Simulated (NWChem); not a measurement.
```tsv
	SMILES	formula	geometry optimised at
A	N[SiH](N)N	SiN3H7	PBE0/def2-SVP
B	[OH][Sr][Cl]	SrHOCl	PBE0/def2-SVP
C	[GeH3][Te][SeH]	GeH4TeSe	PBE0/def2-SVP
D	[F][AlH][CH]=C	C2H4AlF	PBE-D3(BJ)/def2-SVP
```

Problem. Rank by dipole moment, lowest first, as NWChem gives it at Hartree-Fock/def2-TZVP; def2 core potentials past Kr. Flexible species stand in one conformer each, which need not be the lowest.

Solution. A (1.10 D), C (1.36 D), D (2.28 D), B (5.30 D)
